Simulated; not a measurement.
One change: `B[Si@@H]1C[C@H]1F` becomes `C[Si@H]1C[C@H]1F`.

PBE0-D4/def2-TZVP geometries, multiplicity 1.

```json
{"property": "HOMO energy (ωB97M-V/def2-TZVPP) / eV", "`B[Si@@H]1C[C@H]1F`": "-8.88"}
{"property": "LUMO energy (PBE0/def2-TZVPP) / eV", "`B[Si@@H]1C[C@H]1F`": "-2.55"}
{"property": "HOMO–LUMO gap (B3LYP/def2-TZVPP) / eV", "`B[Si@@H]1C[C@H]1F`": "3.96"}
{"property": "HOMO energy (PBE/def2-TZVPP) / eV", "`B[Si@@H]1C[C@H]1F`": "-5.91"}
{"property": "size of the dipole moment (ωB97M-V/def2-TZVPP) / D", "`B[Si@@H]1C[C@H]1F`": "1.56"}
{"property": "HOMO–LUMO gap (PBE/def2-TZVPP) / eV", "`B[Si@@H]1C[C@H]1F`": "2.55"}
```

(1) What does the change do to each property? (Best estimate.)

Answers

(1) The calculation gave: 
| property | `C[Si@H]1C[C@H]1F` | shift |
| --- | --- | --- |
| HOMO energy (ωB97M-V/def2-TZVPP) / eV | -9.00 | -0.12 |
| LUMO energy (PBE0/def2-TZVPP) / eV | 0.52 | 3.07 |
| HOMO–LUMO gap (B3LYP/def2-TZVPP) / eV | 6.88 | 2.92 |
| HOMO energy (PBE/def2-TZVPP) / eV | -5.58 | 0.33 |
| size of the dipole moment (ωB97M-V/def2-TZVPP) / D | 1.89 | 0.33 |
| HOMO–LUMO gap (PBE/def2-TZVPP) / eV | 5.25 | 2.70 |

With PBE0 the HOMO rises by 0.08 eV and the LUMO rises by 3.07 eV, so the gap widens by about 2.99 eV. PBE moves the HOMO by 0.33 eV and ωB97M-V by -0.12 eV. Dipoles are sizes alone; their direction can turn.

B3LYP here is the variant with VWN-RPA as its local correlation; programs differ in this.

Positive LUMOs are unbound, so they and the gaps depend on the basis.

Wall times of runs on species here (11 to 12 atoms): PBE0-D4/def2-TZVPP single point (2 runs), 2.5 to 2.7 s each; wB97M-V/def2-TZVPP single point (2 runs), 9.5 to 11 s each; PBE0-D4/def2-TZVP relaxation (2 runs), 28 to 36 s each. They ran on 4 threads of Arm Neoverse V1 or Arm Neoverse V2. The hosts were shared with other jobs. The program was a development build.
